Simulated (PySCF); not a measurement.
Molecule: SMILES c1c(Cl)c2c(cc1)cno2, C7H4ClNO.

Bonds (- single, = double, # triple, : aromatic): Cl1-C2, C2:C3, C3:C4, C4:C5, C5:C6, C6:C7, C7:N8, N8:O9, O9:C10, C10:C2, C10:C6. C3 carries H11; C4 carries H12; C5 carries H13; C7 carries H14.

Frames of a GFN2-xTB Langevin trajectory at 300 K; GIAO PBE0/pcSseg-1 shieldings in PySCF 2.14.0 with density-fitted response routines, gas phase, non-relativistic; equivalent atoms averaged within each frame.

Chemical shifts δ = σref − σ; HCl for 35Cl (949.78 ppm); TMS for 13C (186.93 ppm); 15N (267.73 ppm) against NH3; H2O for 17O (336.08 ppm), all at this level. The references are static minima.

Q: How do the shifts (ppm) fluctuate along the trajectory?

A: 
```tsv
time (fs)	Cl1	C10	C7	C3	C4	C6	C2	C5	N8	O9
optimised geometry	199	167.4	149.9	134.6	129.4	130.8	128.1	124.6	427.0	360.2
250	182	170.1	152.8	141.5	132.7	132.0	130.9	125.9	437.3	383.6
425	227	166.6	149.6	141.6	130.2	131.8	134.1	121.2	435.1	362.5
625	231	176.0	143.7	132.1	129.6	129.7	133.5	124.4	428.2	406.2
800	223	164.6	141.6	134.4	132.4	130.7	131.6	127.7	390.4	342.0
1000	204	168.9	158.2	132.1	131.1	129.4	132.9	129.0	437.8	354.6
mean of frames	213	169.2	149.2	136.4	131.2	130.7	132.6	125.7	425.8	369.8
standard deviation	20	4.3	6.7	4.8	1.3	1.2	1.3	3.0	20.1	25.4
```

5 frames give an uncertainty of the mean of about the standard deviation over 2.2 at best, since frames this close in time may not be independent; classical motion lacks zero-point vibration, and the reference would need the same averaging.

Run times: 6 timed runs behind this (PBE0/pcSseg-1 NMR shielding; inputs of 14 atoms) needed 28 to 66 s of wall time each (median 29 s), on one thread of Arm Neoverse V1 (where recorded). Some hosts were shared with other jobs.
